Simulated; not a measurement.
Results of a calculation; reference values are marked as such.
All-electron atom: Fe IV in [Ar] 3d4 4f1 (not the ground configuration).

Level of theory: non-relativistic Kohn-Sham, PBEsol, spin-polarised, spherical densities, point nucleus; open shells are filled with parallel spins first (a radial shooting solver on a logarithmic mesh with Libxc functionals).

Energy parts (hartree):
part                       energy
total                 -1258.70645
kinetic                1257.70808
electron-nucleus      -2953.82793
Hartree                 489.95860
exchange-correlation    -52.54521

Orbitals (lengths in bohr, moments of r in powers of bohr; <r^-3> diverges for s and p1/2):
orbital  occ.  eigenvalue (hartree)   <r^-3>
1s down     1             -256.4807        -
1s up       1             -256.4806        -
2s up       1             -31.63052        -
2s down     1             -31.53707        -
2p up       3             -27.57007    461.8
2p down     3             -27.50017    463.7
3s up       1              -5.32354        -
3s down     1              -5.13218        -
3p up       3              -4.12251    61.58
3p down     3              -3.93334    60.39
3d up       4              -2.15042    6.426
3d down     0              -1.96395    6.229
4f up       1              -0.44111  0.03231

The highest occupied level is 4f up at -12.003 eV. The configuration is held as typed, so some empty levels lie below it. The density falls to 0.001 e/bohr^3 at r = 4.53 bohr. Spin moment in Bohr magnetons: 5. Summed over all electrons, <r^2> = 31.34 bohr^2, which gives a Langevin (diamagnetic) susceptibility term of -24.8 x 10^-6 cm^3/mol. Virial ratio -V/T = 2.00079.

Run time: the calculation behind this took 0.12 s of wall time on one thread (processor not recorded).
